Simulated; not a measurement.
All-electron atom: F V in [He] 2s2 2p1. Method: non-relativistic Kohn-Sham, TPSS, spin-unpolarised, spherical densities, point nucleus; meta-GGA in the generalised Kohn-Sham scheme; computed with a radial shooting solver on a logarithmic mesh with Libxc functionals.

Local quantities along the radius. ELF = 1/(1 + alpha^2) is the electron localisation function; alpha = (tau - tau_W)/tau_unif compares the Pauli kinetic energy density with that of the uniform gas; s = |grad rho|/(2 (3 pi^2)^(1/3) rho^(4/3)) is the reduced gradient; 4 pi r^2 rho is in e/bohr.

r (bohr)	ELF	alpha	s	4 pi r^2 rho
0.005566	1.000	0.001458	0.3893	0.1622
0.006798	1.000	0.001503	0.3922	0.2367
0.008303	1.000	0.001560	0.3957	0.3437
0.01006	1.000	0.001630	0.3998	0.4889
0.01229	1.000	0.001723	0.4051	0.7007
0.01501	1.000	0.001846	0.4117	0.9955
0.01833	1.000	0.002010	0.4198	1.399
0.02221	1.000	0.002221	0.4295	1.916
0.02713	1.000	0.002525	0.4420	2.616
0.03314	1.000	0.002960	0.4578	3.504
0.04047	1.000	0.003605	0.4778	4.583
0.04904	1.000	0.004554	0.5022	5.772
0.0599	1.000	0.006150	0.5349	7.091
0.07316	1.000	0.008925	0.5775	8.349
0.08936	1.000	0.01414	0.6340	9.336
0.1083	0.999	0.02428	0.7066	9.798
0.1322	0.998	0.04819	0.8093	9.570
0.1615	0.988	0.1104	0.9498	8.545
0.1973	0.920	0.2939	1.134	6.888
0.239	0.587	0.8396	1.323	5.096
0.292	0.153	2.350	1.361	3.564
0.3566	0.063	3.867	0.9497	2.812
0.4356	0.138	2.502	0.4365	2.915
0.532	0.523	0.9548	0.3596	3.477
0.6446	0.838	0.4392	0.5165	3.838
0.7873	0.918	0.2989	0.7556	3.592
0.9616	0.923	0.2883	1.112	2.696
1.175	0.882	0.3663	1.691	1.551
1.423	0.744	0.5860	2.652	0.6872
1.738	0.393	1.242	4.641	0.2114
2.123	0.072	3.586	9.256	0.04319
2.593	0.004	14.88	21.58	0.005369

On this mesh the ELF has minima near r = 0.36 bohr, which separate the shells, and maxima near 0.87 (0.93).

The run behind this took 0.07 s of wall time on one thread of Arm Neoverse N1. The host was shared, so the time is rough.
